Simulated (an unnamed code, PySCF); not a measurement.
Energy difference 2 R1 + R2 → P1, each structure at its B3LYP-D3(BJ)/def2-TZVP stationary point, reached from a drawn start (curvature not checked).
R1: H2O (SMILES O), charge 0, multiplicity 1.
R2, SiF4 (SMILES F[Si](F)(F)F) (charge 0, multiplicity 1, Z-matrix in Å and degrees):
```
Si
F 1 1.5673
F 1 1.5673 2 109.47
F 1 1.5673 2 109.47 3 120.00
F 1 1.5673 2 109.47 4 120.00
```
P1, F4H4O2Si (SMILES F[Si](F)(F)F.O.O) (charge 0, multiplicity 1):
| atom | x (Å) | y (Å) | z (Å) |
|---|---|---|---|
| F | -0.6349 | -2.1227 | 0.1624 |
| Si | -1.5492 | -0.8728 | -0.0919 |
| F | -1.1662 | 0.3167 | 0.8565 |
| F | -3.0260 | -1.2924 | 0.2469 |
| F | -1.5191 | -0.4338 | -1.5982 |
| O | 1.2047 | -0.1410 | -0.7661 |
| H | 1.8221 | -0.8707 | -0.6425 |
| H | 1.3061 | 0.1489 | -1.6796 |
| O | 1.5046 | 1.9759 | 1.2490 |
| H | 1.4086 | 1.2874 | 0.5751 |
| H | 0.6493 | 2.0042 | 1.6885 |

P less R. No zero-point or thermal terms. One arrangement of each flexible species, with no search for the lowest. No counterpoise correction.

Run with the unnamed code (Gaussian basis) for Hartree–Fock, density functionals and correlated methods; PySCF for the D3/D4 terms. No computed number here is a measurement.

Task: One of these levels gives -5.92 kcal/mol for the reaction energy. Which one is it?
A) r2SCAN-D3(BJ)/def2-TZVPPD
B) B3LYP/def2-TZVPPD
C) B3LYP-D3(BJ)/def2-TZVPPD

Result: B, B3LYP/def2-TZVPPD. The others give -9.80 (r2SCAN-D3(BJ)/def2-TZVPPD), -8.87 (B3LYP-D3(BJ)/def2-TZVPPD)

The unnamed code is a quantum-chemistry and plane-wave program.
